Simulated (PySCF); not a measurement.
## Rn⁺: excitation energy

Rn⁺ [Xe] 4f14 5d10 6s2 6p5 (2P) → Rn⁺ [Xe] 4f14 5d10 6s2 6p4 7s1 (4P), as a difference of total energies. Computed with PySCF 2.14 in aug-cc-pVQZ-DK3 (10s9p7d4f2g, 118 functions), with scalar relativity by spin-free X2C-1e. The calculations carry no spin-orbit coupling.

```
method  excitation energy (eV)
   UHF                   9.853
PBEsol                  10.166
   M06                  10.317
```

Spin-orbit coupling is strong in these open shells (close to jj coupling). The scalar numbers leave it out and a first-order estimate fails, so it can dominate the gap to the real levels.

The promoted electron is Rydberg-like, and one or two diffuse shells describe it only roughly, which tends to raise the upper state.
